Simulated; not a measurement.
Program: an electronic-structure code.

A structure relaxed at PBE0-D4/def2-TZVP, charge 0, multiplicity 1:

```xyz
14

C    -0.667    0.320    2.202
C     0.268   -0.643    1.542
N     0.742   -0.603    0.377
Si    0.543    0.507   -0.939
C     0.041   -0.474   -2.441
H    -1.559   -0.211    2.551
H    -0.964    1.131    1.539
H    -0.189    0.739    3.094
H     0.564   -1.486    2.187
H     1.869    1.148   -1.141
H    -0.456    1.601   -0.717
H    -0.027    0.174   -3.319
H    -0.934   -0.942   -2.289
H     0.769   -1.261   -2.645
```

Task: Give its formula and SMILES.

Result: C3H9NSi, `C/C=N\[SiH2]C`.

Task: Point group (tolerance 0.08 Å, 0.16 Å for H)?

Result: C1.

Task: Summarise the bond lengths by kind.

Result: 1 × C–C 1.496 Å; 7 × C–H 1.090 to 1.102 Å; 1 × C–N 1.258 Å; 1 × N–Si 1.733 Å; 1 × C–Si 1.863 Å; 2 × H–Si 1.487 to 1.498 Å.

Wall times of runs on this molecule (14 atoms): PBE0-D4/def2-TZVP relaxation, 33 s; PBE0-D4/def2-TZVP vibrational analysis, 3.8 min. They ran on 4 threads of Arm Neoverse V1. The hosts were shared, so the times are rough. The program was a development build.
